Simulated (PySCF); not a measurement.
Structure with atom numbers: `[CH3:1][O:2][c:3]1[cH:4][cH:5][c:6]([CH:7]=[O:8])[cH:9][cH:10]1`. Hydrogens are named by the atom that carries them.

Geometry: PBE0-D3(BJ)/def2-SVP; GIAO shifts from PySCF 2.14, gas phase, non-relativistic, averaged over equivalent atoms.

At PBE0/pcSseg-1 (210 basis functions, 53 s wall time on 1 thread of an x86-64 server CPU, shared host):
```json
{"atoms": "C7", "δ (ppm)": "191.5"}
{"atoms": "C3", "δ (ppm)": "168.9"}
{"atoms": "C5/C9", "δ (ppm)": "138.1"}
{"atoms": "C6", "δ (ppm)": "132.9"}
{"atoms": "C4/C10", "δ (ppm)": "117.3"}
{"atoms": "C1", "δ (ppm)": "54.4"}
{"atoms": "O8", "δ (ppm)": "641.6"}
{"atoms": "O2", "δ (ppm)": "117.5"}
{"atoms": "H(C7)", "δ (ppm)": "9.76"}
{"atoms": "H(C5)/H(C9)", "δ (ppm)": "7.99"}
{"atoms": "H(C4)/H(C10)", "δ (ppm)": "6.98"}
{"atoms": "H(C1)", "δ (ppm)": "3.75"}
```

References, each an isolated molecule treated in the same way: ¹³C (184.41 ppm) and ¹H (31.27 ppm) vs TMS; ¹⁷O (334.56 ppm) against H2O.

What do these become at wB97X-D/pcSseg-1?

## Answers


```csv
atoms,δ at wB97X-D/pcSseg-1,change
C7,193.7,+2.2
C3,170.8,+1.9
C5/C9,139.9,+1.8
C6,133.7,+0.8
C4/C10,117.8,+0.5
C1,54.9,+0.5
O8,636.9,-4.7
O2,107.3,-10.2
H(C7),9.73,-0.03
H(C5)/H(C9),8.04,+0.05
H(C4)/H(C10),6.98,+0.00
H(C1),3.73,-0.02
```

δ = σ(ref) − σ, references computed at the same level: TMS for ¹³C (σ = 184.54 ppm) and ¹H (σ = 31.38 ppm); ¹⁷O (σ = 333.19 ppm) against H2O.

The largest change is at O2 (ether oxygen). Cost: 210 basis functions, 76 s wall time on 1 thread of an x86-64 server CPU, shared host. The order of the carbon signals is the same at both levels.

The carbons averaged at δ 117.3 differ by 10 ppm in this conformer. Unscaled 17O shifts of doubly bonded oxygen tend to come out too high, by tens of ppm or more. Experimental scales use liquid or dissolved standards, which lie at an offset from isolated H2O (liquid H2O: subtract about 36 ppm).
